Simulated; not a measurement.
Results of a calculation; reference values are marked as such.
All-electron atom: the rutherfordium ion Rf2+ in [Hg] 5f14 6p4 7s2 6f2 (not the ground configuration).

Code: a radial shooting solver on a logarithmic mesh with Libxc functionals. Model: scalar-relativistic Kohn-Sham, PW91, spin-polarised, spherical densities, finite nucleus; open shells are filled with parallel spins first (spin-orbit coupling, left out, can overturn this in heavy ions); Fermi nuclear charge, rms radius 5.95 fm (estimated from 0.836 A^(1/3) + 0.57 fm).

Energy parts (Ry):
| part | energy |
|---|---|
| total | -76918.1450 |
| kinetic | 96201.9584 |
| electron-nucleus | -199735.8118 |
| Hartree | 27803.5643 |
| exchange-correlation | -1187.8559 |

Orbitals (lengths in bohr, moments of r in powers of bohr; r(90%) holds 90 % of the orbital's charge):
[
 {"orbital": "1s up", "occ.": "1", "eigenvalue (Ry)": "-11590.16", "<r^4>": "9.864e-08", "<r>": "0.01124", "r(90%)": "0.0211"},
 {"orbital": "1s down", "occ.": "1", "eigenvalue (Ry)": "-11590.15", "<r^4>": "9.864e-08", "<r>": "0.01124", "r(90%)": "0.0211"},
 {"orbital": "2s up", "occ.": "1", "eigenvalue (Ry)": "-2279.735", "<r^4>": "0.00001262", "<r>": "0.04712", "r(90%)": "0.0742"},
 {"orbital": "2s down", "occ.": "1", "eigenvalue (Ry)": "-2279.730", "<r^4>": "0.00001262", "<r>": "0.04712", "r(90%)": "0.0742"},
 {"orbital": "2p up", "occ.": "3", "eigenvalue (Ry)": "-1797.086", "<r^4>": "0.00001337", "<r>": "0.04576", "r(90%)": "0.0751"},
 {"orbital": "2p down", "occ.": "3", "eigenvalue (Ry)": "-1797.079", "<r^4>": "0.00001337", "<r>": "0.04576", "r(90%)": "0.0751"},
 {"orbital": "3s up", "occ.": "1", "eigenvalue (Ry)": "-599.3137", "<r^4>": "0.0004447", "<r>": "0.1222", "r(90%)": "0.180"},
 {"orbital": "3s down", "occ.": "1", "eigenvalue (Ry)": "-599.3085", "<r^4>": "0.0004447", "<r>": "0.1222", "r(90%)": "0.180"},
 {"orbital": "3p up", "occ.": "3", "eigenvalue (Ry)": "-468.8783", "<r^4>": "0.0005947", "<r>": "0.1295", "r(90%)": "0.194"},
 {"orbital": "3p down", "occ.": "3", "eigenvalue (Ry)": "-468.8729", "<r^4>": "0.0005947", "<r>": "0.1295", "r(90%)": "0.194"},
 {"orbital": "3d up", "occ.": "5", "eigenvalue (Ry)": "-376.7070", "<r^4>": "0.0004696", "<r>": "0.1187", "r(90%)": "0.183"},
 {"orbital": "3d down", "occ.": "5", "eigenvalue (Ry)": "-376.7017", "<r^4>": "0.0004696", "<r>": "0.1187", "r(90%)": "0.183"},
 {"orbital": "4s up", "occ.": "1", "eigenvalue (Ry)": "-165.2002", "<r^4>": "0.008482", "<r>": "0.2615", "r(90%)": "0.374"},
 {"orbital": "4s down", "occ.": "1", "eigenvalue (Ry)": "-165.1921", "<r^4>": "0.008481", "<r>": "0.2615", "r(90%)": "0.374"},
 {"orbital": "4p up", "occ.": "3", "eigenvalue (Ry)": "-122.8319", "<r^4>": "0.01274", "<r>": "0.2876", "r(90%)": "0.414"},
 {"orbital": "4p down", "occ.": "3", "eigenvalue (Ry)": "-122.8235", "<r^4>": "0.01274", "<r>": "0.2875", "r(90%)": "0.414"},
 {"orbital": "4d up", "occ.": "5", "eigenvalue (Ry)": "-87.70119", "<r^4>": "0.01556", "<r>": "0.2969", "r(90%)": "0.437"},
 {"orbital": "4d down", "occ.": "5", "eigenvalue (Ry)": "-87.69216", "<r^4>": "0.01556", "<r>": "0.2969", "r(90%)": "0.437"},
 {"orbital": "4f up", "occ.": "7", "eigenvalue (Ry)": "-53.10317", "<r^4>": "0.01512", "<r>": "0.2850", "r(90%)": "0.436"},
 {"orbital": "4f down", "occ.": "7", "eigenvalue (Ry)": "-53.09445", "<r^4>": "0.01511", "<r>": "0.2850", "r(90%)": "0.436"},
 {"orbital": "5s up", "occ.": "1", "eigenvalue (Ry)": "-41.09780", "<r^4>": "0.1325", "<r>": "0.5253", "r(90%)": "0.739"},
 {"orbital": "5s down", "occ.": "1", "eigenvalue (Ry)": "-41.07987", "<r^4>": "0.1324", "<r>": "0.5253", "r(90%)": "0.739"},
 {"orbital": "5p up", "occ.": "3", "eigenvalue (Ry)": "-27.34083", "<r^4>": "0.2312", "<r>": "0.5999", "r(90%)": "0.851"},
 {"orbital": "5p down", "occ.": "3", "eigenvalue (Ry)": "-27.32440", "<r^4>": "0.2308", "<r>": "0.5998", "r(90%)": "0.851"},
 {"orbital": "5d up", "occ.": "5", "eigenvalue (Ry)": "-15.07357", "<r^4>": "0.4309", "<r>": "0.6883", "r(90%)": "0.997"},
 {"orbital": "5d down", "occ.": "5", "eigenvalue (Ry)": "-15.05051", "<r^4>": "0.4276", "<r>": "0.6874", "r(90%)": "0.995"},
 {"orbital": "6s up", "occ.": "1", "eigenvalue (Ry)": "-8.25756", "<r^4>": "2.823", "<r>": "1.127", "r(90%)": "1.59"},
 {"orbital": "6s down", "occ.": "1", "eigenvalue (Ry)": "-8.15076", "<r^4>": "2.799", "<r>": "1.123", "r(90%)": "1.59"},
 {"orbital": "6p up", "occ.": "3", "eigenvalue (Ry)": "-4.89863", "<r^4>": "6.811", "<r>": "1.393", "r(90%)": "1.99"},
 {"orbital": "6p down", "occ.": "1", "eigenvalue (Ry)": "-4.76866", "<r^4>": "6.852", "<r>": "1.393", "r(90%)": "1.99"},
 {"orbital": "5f up", "occ.": "7", "eigenvalue (Ry)": "-3.87752", "<r^4>": "1.829", "<r>": "0.9176", "r(90%)": "1.42"},
 {"orbital": "5f down", "occ.": "7", "eigenvalue (Ry)": "-3.81877", "<r^4>": "1.773", "<r>": "0.9112", "r(90%)": "1.41"},
 {"orbital": "6d up", "occ.": "0", "eigenvalue (Ry)": "-2.12627", "<r^4>": "28.85", "<r>": "1.949", "r(90%)": "2.87"},
 {"orbital": "7s up", "occ.": "1", "eigenvalue (Ry)": "-2.04371", "<r^4>": "75.59", "<r>": "2.568", "r(90%)": "3.63"},
 {"orbital": "6d down", "occ.": "0", "eigenvalue (Ry)": "-2.00919", "<r^4>": "29.67", "<r>": "1.962", "r(90%)": "2.89"},
 {"orbital": "7s down", "occ.": "1", "eigenvalue (Ry)": "-1.95226", "<r^4>": "75.58", "<r>": "2.567", "r(90%)": "3.63"},
 {"orbital": "7p up", "occ.": "0", "eigenvalue (Ry)": "-1.32511", "<r^4>": "203.7", "<r>": "3.291", "r(90%)": "4.65"},
 {"orbital": "7p down", "occ.": "0", "eigenvalue (Ry)": "-1.23153", "<r^4>": "206.6", "<r>": "3.301", "r(90%)": "4.68"},
 {"orbital": "6f up", "occ.": "2", "eigenvalue (Ry)": "-0.59777", "<r^4>": "640.5", "<r>": "4.193", "r(90%)": "6.25"}
]

The highest occupied level is 6f up at -8.133 eV. The configuration is held as typed, so some empty levels lie below it. The density falls to 0.001 e/bohr^3 at r = 5.25 bohr. Spin moment in Bohr magnetons: 4. Summed over all electrons, <r^2> = 91.88 bohr^2, which gives a Langevin (diamagnetic) susceptibility term of -72.8 x 10^-6 cm^3/mol. The electron density at the nucleus is 1.951e+07 e/bohr^3 (large components only). The spin density at the nucleus is -58.09 e/bohr^3 (1s -9.44, 2s 3.57, 3s 3.86, 4s 1.43, 5s 5.14, 6s -66.21, 7s 3.54).

The run behind this needed 0.45 s of wall time on one thread (processor not recorded).
